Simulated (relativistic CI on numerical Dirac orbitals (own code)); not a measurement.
## Calculated levels, Bk⁷⁺

Calculated at this level of theory: Dirac-Coulomb-Breit CI, separate exchange-only KLI orbitals for each configuration, model QED, unscaled Slater integrals (own radial code, finite nucleus).

Configurations in the expansion (outside the closed core [Xe] 4f14 5d10): 5f4 6s2 6p6, 5f6 6s2 6p4, 5f2 6s2 6p6 6d2, 5f3 6s2 6p6 6d, 5f3 6s2 6p6 7s, 5f3 6s2 6p6 5g, 5f6 6s 6p5, 5f5 6s 6p6, 5f2 6s2 6p6 6d 7s, 5f2 6s2 6p6 7s2, 5f2 6s2 6p6 7s 7p. Levels of other configurations are missing.

```csv
No.,Configuration,Term,J,E (cm⁻¹),%,Next component (%),Lifetime (s)
41,5f4 6s2 6p6,3G,4,51442.3,55,15 3F,1.03e-02
42,5f4 6s2 6p6,3H,6,51980.2,49,19 1I,1.22e-02
43,5f4 6s2 6p6,3M,10,53402.0,82,16 1N,1.10e-01
44,5f4 6s2 6p6,5D,3,53772.4,37,24 3F,1.58e-02
45,5f4 6s2 6p6,3F,3,56068.1,62,20 5D,1.20e-02
46,5f4 6s2 6p6,3D,1,56135.3,53,37 3P,6.71e-03
47,5f4 6s2 6p6,3F,2,56588.9,39,34 3P,7.84e-03
48,5f4 6s2 6p6,3G,5,56779.8,36,21 3I,9.41e-03
49,5f4 6s2 6p6,5D,4,56947.7,41,34 3H,1.51e-02
50,5f4 6s2 6p6,3L,9,57340.6,61,37 3M,1.66e-02
51,5f4 6s2 6p6,3H,6,57515.0,26,23 3K,1.40e-02
52,5f4 6s2 6p6,3F,3,58858.7,62,20 3D,9.83e-03
53,5f4 6s2 6p6,3H,5,59337.3,68,18 3G,2.46e-02
54,5f4 6s2 6p6,1G,4,62038.0,37,33 3H,1.01e-02
55,5f4 6s2 6p6,3G,3,63668.1,60,20 3F,1.24e-02
56,5f4 6s2 6p6,3K,6,63952.9,40,20 3I,2.59e-02
57,5f4 6s2 6p6,3G,4,64429.1,51,22 3F,1.16e-02
58,5f4 6s2 6p6,3G,5,64759.8,54,28 3H,7.38e-03
59,5f4 6s2 6p6,1L,8,65184.5,36,34 3K,5.51e-03
60,5f4 6s2 6p6,3H,4,65286.2,42,28 1G,1.05e-02
61,5f4 6s2 6p6,1K,7,66545.6,55,29 3I,1.11e-02
62,5f4 6s2 6p6,3F,2,66659.0,61,22 1D,1.16e-02
63,5f4 6s2 6p6,3P,0,67238.1,52,29 5D,4.70e-03
64,5f4 6s2 6p6,1D,2,67912.4,60,18 3F,8.78e-03
65,5f4 6s2 6p6,3K,8,68117.4,53,44 1L,4.21e-02
66,5f4 6s2 6p6,3H,6,68503.2,47,35 1I,1.27e-02
67,5f4 6s2 6p6,3I,5,69076.0,43,40 3H,8.85e-03
68,5f4 6s2 6p6,3K,7,69156.6,68,20 3I,3.11e-02
69,5f4 6s2 6p6,3F,4,69723.3,42,21 3H,7.56e-03
70,5f4 6s2 6p6,1N,10,71323.7,82,16 3M,1.33e-02
71,5f4 6s2 6p6,3F,4,71742.2,42,25 1G,9.33e-03
72,5f4 6s2 6p6,3F,3,73025.5,67,13 3G,1.33e-02
73,5f4 6s2 6p6,3H,6,74417.7,55,24 3K,6.89e-03
74,5f4 6s2 6p6,1D,2,74596.7,38,25 3F,5.01e-03
75,5f4 6s2 6p6,3G,5,75161.3,43,21 3H,5.66e-03
76,5f4 6s2 6p6,3P,1,76172.5,78,12 5D,5.03e-03
77,5f4 6s2 6p6,3G,3,79343.6,57,15 3F,6.29e-03
78,5f4 6s2 6p6,3G,4,79781.4,44,22 3H,1.06e-02
79,5f4 6s2 6p6,3I,6,79816.8,53,37 1I,1.98e-02
80,5f4 6s2 6p6,3H,5,81106.4,38,34 3I,8.76e-03
81,5f4 6s2 6p6,1L,8,81427.6,53,43 3K,1.12e-02
82,5f6(7F) 6p4(3P),9D,2,82021.5,56,19 7P,1.61e+00
83,5f4 6s2 6p6,3P,2,83347.8,49,38 3D,1.33e-02
84,5f4 6s2 6p6,3G,5,84770.6,75,10 3H,8.44e-03
85,5f4 6s2 6p6,3G,3,85295.2,45,25 3D,7.28e-03
86,5f6(7F) 6p4(3P),9D,3,85415.2,49,13 9F,2.94e-01
87,5f4 6s2 6p6,3I,7,85449.1,78,16 3K,1.18e-02
88,5f4 6s2 6p6,1G,4,85761.4,36,36 3F,5.38e-03
89,5f4 6s2 6p6,1D,2,86350.3,45,20 3P,5.33e-03
90,5f6(7F) 6p4(3P),9D,4,88826.3,38,20 9F,2.49e-01
91,5f4 6s2 6p6,1I,6,91822.0,49,28 3H,6.93e-03
92,5f4 6s2 6p6,1G,4,92080.4,51,21 3G,5.40e-03
93,5f6(7F) 6p4(3P),9D,5,92131.1,25,24 9F,2.79e-01
94,5f6(7F) 6p4(3P),9G,6,95233.6,30,23 9F,3.66e-01
95,5f4 6s2 6p6,1F,3,95427.0,49,43 3D,8.65e-03
96,5f6 6s2 6p4,7F,2,96193.4,16,14 7D,2.64e-02
97,5f4 6s2 6p6,3D,1,96357.2,86,9 3P,5.18e-03
98,5f6(7F) 6p4(3P),9G,8,97438.4,66,28 7H,2.63e+00
99,5f6(7F) 6p4(3P),9G,7,97491.7,53,16 7H,1.10e+00
100,5f4 6s2 6p6,3F,2,97686.3,43,25 3P,4.54e-03
101,5f6(7F) 6p4(3P),7F,3,98341.3,20,14 7D,4.43e-02
102,5f4 6s2 6p6,1H,5,100121.4,51,24 3H,6.40e-03
103,5f6 6s2 6p4,7G,4,101015.4,20,19 7F,6.24e-02
104,5f6(7F) 6p4(1D),7F,1,101624.3,30,17 7D,7.05e-03
105,5f6(7F) 6p4(3P),7G,5,103039.4,26,18 7F,9.47e-02
106,5f6(7F) 6p4(1S),7F,0,103351.4,42,28 5D,1.69e-01
107,5f4 6s2 6p6,1S,0,103967.1,64,31 3P,3.85e-03
108,5f6 6s2 6p4,7F,6,104224.3,23,23 7G,1.21e-01
109,5f4 6s2 6p6,3F,4,106181.1,74,9 1G,4.18e-03
110,5f4 6s2 6p6,3H,6,106413.6,48,45 1I,3.91e-03
```

Energies count from the lowest computed level; lifetimes are radiative, by E1, M1, E2 decay to levels of this space only. Percentages are summed over parent terms; the parents shown are those of the largest component, closed shells are left out there.

The mean weight of the leading LS term, summed over parents, in these 70 levels is 49 %, and that of the leading jj configuration (from the same eigenvectors) 55 %.

At this charge configurations can still be misplaced by up to about 7 % of their energy. Terms inside the open d or f shell come out 10 to 20 % too wide with unscaled integrals. Levels and lines within the n = 5 or 6 shells can be off by up to 10 % or somewhat more, and those that change n by about 2 %, since core polarisation is missing.

LS names give the leading component of a level, which can be under half, so a name can repeat, a term be missing and a line seem to break the LS rules.

Run time: the run behind this took 40 s of wall time on one thread (processor not recorded).
